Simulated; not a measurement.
Basis sets compared for In(NMe3)H3 (C₃H₁₂InN). Charge 0, multiplicity 1. Geometry PBE0-D4/def2-SVP. The program on 4 threads of Arm Neoverse V2 on a shared host; times are rough, and most runs start from earlier orbitals.

Cartesian coordinates in Å:
```
C -1.361 -0.585 -0.432
C 0.774 0.058 -1.334
C 0.663 -1.196 0.716
In -0.082 1.862 1.134
N 0.008 -0.191 -0.116
H -1.388 -1.530 -1.009
H -1.847 0.205 -1.021
H -1.931 -0.722 0.498
H 0.289 0.849 -1.922
H 1.787 0.394 -1.072
H 0.850 -0.854 -1.957
H 1.675 -0.857 0.979
H 0.093 -1.335 1.645
H 0.737 -2.169 0.193
H -0.977 1.221 2.488
H -0.934 2.785 -0.078
H 1.645 2.067 1.288
```

In the def2 sets In takes a core potential, while STO-3G treats all electrons; there is no spin–orbit coupling. Another isomer (singlet) lies 1.14 eV lower at PBE0-D4/def2-TZVP; other spin states weren't run for this one.

STO-3G and 6-31G are all-electron sets without relativity, so their totals don't compare with the def2 sets.

Binding counts from free atoms (C triplet, In doublet, N quartet, H doublet) in the same basis, without a counterpoise term.

```json
{"level": "HF/STO-3G", "functions": "59", "energy (Eh)": "-5855.8156", "HOMO (eV)": "-7.42", "LUMO (eV)": "9.72", "binding per atom (eV)": "3.40", "wall time": "0.4 s"}
{"level": "PBE-D4/def2-SVP", "functions": "142", "energy (Eh)": "-366.0136", "HOMO (eV)": "-6.04", "LUMO (eV)": "-0.59", "binding per atom (eV)": "3.52", "wall time": "1.6 s"}
{"level": "PBE0-D4/def2-SVP", "functions": "142", "energy (Eh)": "-366.0513", "HOMO (eV)": "-7.23", "LUMO (eV)": "0.16", "binding per atom (eV)": "3.49", "wall time": "2.1 s"}
```

Estimate the rows for HF/def2-TZVP, PBE-D4/def2-TZVP (with forces), PBE0-D4/def2-TZVP.


```json
{"level": "HF/def2-TZVP", "functions": "246", "energy (Eh)": "-364.2727", "HOMO (eV)": "-10.17", "LUMO (eV)": "2.08", "binding per atom (eV)": "2.54", "wall time": "2.2 s"}
{"level": "PBE-D4/def2-TZVP (with forces)", "functions": "246", "energy (Eh)": "-366.2165", "HOMO (eV)": "-6.13", "LUMO (eV)": "-0.79", "binding per atom (eV)": "3.50", "wall time": "3.3 s"}
{"level": "PBE0-D4/def2-TZVP", "functions": "246", "energy (Eh)": "-366.2477", "HOMO (eV)": "-7.30", "LUMO (eV)": "-0.07", "binding per atom (eV)": "3.46", "wall time": "4.9 s"}
```
